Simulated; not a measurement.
Reactions of CH4FGaO2, SMILES `O[CH2][Ga]([OH])[F]`.

Computed with an electronic-structure code on PBE0-D4/def2-TZVP structures; ΔE is electronic, products minus reactants. CCSD(T)/CBS is the MP2 limit (def2-TZVPP, def2-QZVPP) plus CCSD(T) − MP2 in def2-TZVPP, frozen cores. This one scheme is used for every species. DFT in def2-TZVPP. For Ga outer-core shells are correlated without core-valence functions, which leaves a few kJ/mol of doubt a bond. Scalar relativity is left out up to krypton. One conformer a species, not always the lowest.

```csv
reaction,PBE-D4 (kJ/mol)
`O[CH2][Ga]([OH])[F]` + `[SiH3]S` → `OCS[SiH3]` + `[OH][GaH][F]`,15
`O[CH2][Ga]([OH])[F]` + H–F → `[OH][Ga]([F])[F]` + CH₃OH,-78
`O[CH2][Ga]([OH])[F]` + `N[SiH2]N` → `N[SiH2]NCO` + `[OH][GaH][F]`,19
`O[CH2][Ga]([OH])[F]` + `BN[SiH2]Cl` → `[OH][Ga]([F])[Cl]` + `BN[SiH2]CO`,-1
`O[CH2][Ga]([OH])[F]` + `CBN(C)C` → `C[N](C)[Ga]([OH])[F]` + `CBCO`,97
```

Problem. Give the CCSD(T)/CBS values in the same order. (Estimate.)

Solution. The program gave: 19, -85, 19, -3, 87 kJ/mol.

Largest T1 diagnostic: 0.015, for `[OH][GaH][F]`.

Wall times of runs on species here: PBE0-D4/def2-TZVP vibrational analysis (11 runs), 1.2 s to 3 min each. They ran on 2 to 4 threads of various AMD EPYC and Arm Neoverse processors (where recorded), plus one NVIDIA H100 GPU for one of the runs. Some shared hosts and GPUs; development build.
